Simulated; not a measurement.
Q: All-electron atom: Np III in [Hg] 5f6 6p5 (not the ground configuration). All-electron calculation, scalar-relativistic Kohn-Sham, PBE, spin-polarised, spherical densities, finite nucleus; open shells are filled with parallel spins first (spin-orbit coupling, left out, can overturn this in heavy ions); Fermi nuclear charge, rms radius 5.7436 fm. Program: a radial shooting solver on a logarithmic mesh with Libxc functionals. Some entries of the table are withheld. Estimate them.

orbital,occ.,eigenvalue (eV),<r^2> (bohr^2)
1s up,1,-119032.4,0.0002540
1s down,1,-119032.4,0.0002540
2s up,1,-22357.82,0.003789
2s down,1,-22357.80,0.003789
2p up,3,-18519.96,0.003405
2p down,3,-18519.92,0.003405
3s up,1,-5671.390,0.02426
3s down,1,-5670.872,0.02426
3p up,3,-4608.186,0.02611
3p down,3,-4607.644,0.02611
3d up,5,-3697.658,0.02176
3d down,5,-3697.235,0.02176
4s up,1,-1460.443,0.1118
4s down,1,-1460.083,0.1118
4p up,3,-1113.049,0.1307
4p down,3,-1112.745,0.1307
4d up,5,-767.6188,0.1425
4d down,5,-767.2871,0.1425
4f up,7,-403.4460,0.1412
4f down,7,-402.9314,0.1410
5s up,1,-332.6799,0.4783
5s down,1,-330.9573,0.4761
5p up,3,-225.1049,0.6109
5p down,3,-222.8077,0.6068
5d up,5,(1),0.8563
5d down,5,(2),0.8474
6s up,1,-61.0073,(3)
6s down,1,-57.0536,(4)
6p up,3,-35.8645,(5)
6p down,2,-32.4350,(6)
5f up,6,-14.8303,2.711
5f down,0,-11.3148,3.113

A: 
(1) 5d up eigenvalue (eV): -113.1272
(2) 5d down eigenvalue (eV): -110.1395
(3) 6s up <r^2> (bohr^2): 2.362
(4) 6s down <r^2> (bohr^2): 2.393
(5) 6p up <r^2> (bohr^2): 3.628
(6) 6p down <r^2> (bohr^2): 3.785

Timing: the run behind this needed 0.31 s of wall time on one thread (processor not recorded).
